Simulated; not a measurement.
## Reading a saddle point

A first-order saddle point of C$_{3}$H$_{16}$AlNSi$_{2}$, closed shell, PBE0-D4/def2-TZVP, with one imaginary mode of 1348i cm⁻¹:

```
23
angstrom
Al -0.3515 -0.8300 0.1119
C 1.6364 -1.0144 0.8767
C -0.5321 -1.8467 -1.5497
C -1.6467 -0.9557 1.5726
H 1.0776 0.2276 0.3197
N 0.2381 1.0417 -0.2130
Si 0.6618 1.4679 -1.8529
Si -0.3231 2.2584 0.9073
H 2.5192 -1.0579 0.2343
H 1.9199 -0.6201 1.8554
H 1.3556 -2.0649 1.0545
H 0.3540 -1.8023 -2.1891
H -1.3823 -1.4986 -2.1459
H -0.7172 -2.9037 -1.3289
H -2.6084 -0.5088 1.2989
H -1.8472 -2.0058 1.8125
H -1.3140 -0.4728 2.4956
H 1.6850 0.5058 -2.3367
H -0.5212 1.4122 -2.7505
H 1.2248 2.8435 -1.8912
H 0.3383 3.5586 0.6193
H -1.7949 2.4422 0.8154
H 0.0278 1.8241 2.2838
```

Program: an electronic-structure code. Basis: def2-TZVPP and def2-QZVPP. Cores are frozen in the correlated methods. Extrapolation: Hartree–Fock as exp(−7.88 √X), correlation as X^−2.97.

Q: Which contacts change along the imaginary mode, and what lies on either side? (A judgement: the text doesn't fix the answer.)

A: Computed: The step is C₃H₉Al ([CH3][Al]([CH3])[CH3]) + Si₂NH₇ ([SiH3][NH][SiH3]) → C₂H₁₂AlNSi₂ ([CH3][Al]([CH3])[N]([SiH3])[SiH3]) + CH₄, with the molecules in contact on both sides. Shortening one way: Al1–N6, C2–H5; lengthening the same way: Al1–C2, H5–N6.
```json
{"pair": "Al1–N6", "one side (Å)": "2.14", "saddle (Å)": "1.99", "other side (Å)": "1.82"}
{"pair": "C2–H5", "one side (Å)": "2.64", "saddle (Å)": "1.47", "other side (Å)": "1.09"}
{"pair": "Al1–C2", "one side (Å)": "1.98", "saddle (Å)": "2.14", "other side (Å)": "3.08"}
{"pair": "H5–N6", "one side (Å)": "1.02", "saddle (Å)": "1.29", "other side (Å)": "2.79"}
```

Q: Which side is lower, and how far does the saddle lie above each? (Judge from chemistry; the value comes from the calculation.)

A: The calculation gives: The side with Al1–N6, C2–H5 short is lower by 14.00 kcal/mol; the saddle lies 35.41 kcal/mol above it and 21.40 kcal/mol above the other (CCSD(T) at an estimated basis limit (MP2 extrapolated from triple and quadruple zeta, plus CCSD(T) − MP2 in triple zeta); electronic energies).

T1 diagnostic: at most 0.011. The start structure is not quite a true minimum (one mode of 35i cm⁻¹).

The step is the kind of exchange with an N–H group that builds nitride films in atomic layer and chemical vapour deposition. Here a small cluster stands in for the surface site.

Labels in which every atom is bracketed show which atoms are joined, not bond orders.

For scale, one of the runs: CCSD(T)/def2-TZVPP, 474 basis functions, launched by `dft run in.yaml --threads 4 --pin off --events-out ev --progress --plain --max-ram 63488MiB --backend cuda --devices 0, --max-vram 37GiB`. Time: 28 s of wall clock on 4 CPU threads of an AMD EPYC 7R13 and a share of one NVIDIA H100; the host was shared. Peak host memory: 1.3 GiB.
